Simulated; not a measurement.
A set of 12 reactions (ligand exchange), with CCSD(T)/CBS values in kJ/mol:

```csv
reaction,ΔE
`[F][Al]([F])[Br]` + `OCC(F)(F)F` → `[F][Al]([F])[O]CC(F)(F)F` + HBr,10.1
`C=N[SiH2]F` + `BC(=C)O` → `BC(=C)O[SiH2]F` + `C=N`,-47.3
`[CH3][SnH2][SiH2]S` + H₂Se → `[CH3][SnH2][SeH]` + `[SiH3]S`,-56.3
`CBN` + HBr → `NBBr` + CH₄,-87.7
`C[SiH2]O` + `BN[SiH](C)C` → `BN([SiH2]C)[SiH](C)C` + H₂O,37.6
`[OH][GeH2][C]#C[SiH](O)F` + H₂S → `[OH][GeH2][SH]` + `C#C[SiH](O)F`,-34.5
`CB/C=C/Cl` + `BS` → `BSBC` + `C=CCl`,-39.2
`CCNBN` + HCl → `NBCl` + `CCN`,6.4
`[OH][GeH2][SiH3]` + `[OH][Ga]([Cl])[Cl]` → `[SiH3][O][Ga]([Cl])[Cl]` + `[OH][GeH3]`,-84.5
`C[SiH2]C[AsH2]` + `N[SiH3]` → `[SiH3]N[AsH2]` + `C[SiH2]C`,0.6
`BS[CH2][GeH3]` + `OC(O)O` → `BOC(O)O` + `S[CH2][GeH3]`,-29.2
`[NH2][Zn][AlH][F]` + H₂S → `[NH2][Zn][SH]` + `[F][AlH2]`,-60.9
```

Gas-phase electronic energies from the program, PBE0-D4/def2-TZVP geometries. CCSD(T)/CBS is the MP2 limit (def2-TZVPP, def2-QZVPP) plus CCSD(T) − MP2 in def2-TZVPP, frozen cores. This one scheme is used for every species. Functionals use def2-TZVPP. def2 core potentials past Kr. For As, Br, Ga, Ge, Se, Sn outer-core shells are correlated without core-valence functions, which leaves a few kJ/mol of doubt a bond. Scalar relativity is left out up to krypton. One conformer a species, not always the lowest. Close contacts that the SMILES don't draw, and that count in the energies: F···Al 2.03 Å in `[F][Al]([F])[O]CC(F)(F)F`.

Problem. Give the mean, mean absolute and largest difference (level minus CCSD(T)/CBS, kJ/mol) for: PBE-D4, r2SCAN-D4, PBE0-D4, ωB97X-V, ωB97M-V, B2PLYP, PBE0, HF/def2-TZVPP, MP2/def2-TZVPP, SCS-MP2/def2-TZVPP, MP2/def2-QZVPP, HF/CBS(def2), MP2/CBS(def2), CCSD/CBS(def2). (An estimate is asked.)

Solution. Computed: 
```csv
level,mean,mean absolute,largest
PBE-D4,6.7,8.2,25.8
r2SCAN-D4,2.1,4.6,9.0
PBE0-D4,4.4,5.4,15.1
ωB97X-V,0.6,2.7,7.0
ωB97M-V,0.7,2.8,5.3
B2PLYP,1.0,3.8,15.8
PBE0,5.3,7.0,16.4
HF/def2-TZVPP,-4.0,11.0,-29.1
MP2/def2-TZVPP,-1.0,2.3,-7.7
SCS-MP2/def2-TZVPP,-1.5,3.7,-12.6
MP2/def2-QZVPP,-1.7,2.8,-8.3
HF/CBS(def2),-4.9,11.4,-32.1
MP2/CBS(def2),-1.8,3.6,-9.3
CCSD/CBS(def2),-0.3,1.5,3.9
```

The largest T1 diagnostic in the set is 0.016, for `[NH2][Zn][AlH][F]` (customary mark 0.02).

CCSD(T)/CBS is a level of theory with its own doubt, and the functionals carry their triple-zeta basis error, so these figures describe this set and don't rank the functionals.

Wall-clock times of runs on species here (2 to 21 atoms): PBE-D4/def2-TZVPP single point (46 runs), 0.2 to 14 s each on 2 to 4 threads, plus one NVIDIA H100 GPU for 3 of the runs; B97M-V/def2-TZVPP single point (38 runs), 0.55 to 30 s each on 2 to 4 threads, plus one NVIDIA H100 GPU for 2 of the runs; PBE0-D4/def2-TZVP relaxation (46 runs), 0.6 s to 1.7 min each on 2 to 4 threads, plus one NVIDIA H100 GPU for 3 of the runs; PBE0-D4/def2-TZVP vibrational analysis (36 runs), 0.8 s to 6.5 min each on 2 to 4 threads. They ran on various AMD EPYC, Arm Neoverse and Intel Xeon processors (where recorded). Some hosts and some GPUs were shared with other jobs. The program was a development build.
